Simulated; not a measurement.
The numbers below are computed, except where a source is named.
Exchange energies: the exact (Fock) value of the Kohn-Sham orbitals and density-functional approximations, as 100 (|E| - |E exact|)/|E exact|, negative where the magnitude is too small. Species: No+ [Rn] 5f14 7s1; Rg [Rn] 5f14 6d10 7s1. Level of theory: non-relativistic Kohn-Sham, PBE, spin-polarised, spherical densities, point nucleus (a radial shooting solver on a logarithmic mesh with Libxc functionals). Every spin shell is full or empty, so the densities are truly spherical. Functionals are evaluated on that one density, not self-consistently.

[
 {"functional": "exact (hartree)", "No+": "-511.626", "Rg": "-586.915"},
 {"functional": "LDA", "No+": "-3.36", "Rg": "-3.29"},
 {"functional": "RPBE", "No+": "-0.19", "Rg": "-0.26"},
 {"functional": "PW91", "No+": "+0.08", "Rg": "+0.01"},
 {"functional": "PW86", "No+": "-0.43", "Rg": "-0.52"},
 {"functional": "OPTX", "No+": "+2.22", "Rg": "+2.24"},
 {"functional": "AM05", "No+": "-3.20", "Rg": "-3.15"},
 {"functional": "SOGGA", "No+": "-1.59", "Rg": "-1.60"},
 {"functional": "B86b", "No+": "+0.02", "Rg": "-0.05"},
 {"functional": "MS2", "No+": "-0.64", "Rg": "-0.71"},
 {"functional": "TASK", "No+": "-1.63", "Rg": "-1.62"}
]

Run times: of two timed runs behind this, the shorter took 0.28 s of wall time and the longer 0.29 s, on one thread (processor not recorded).
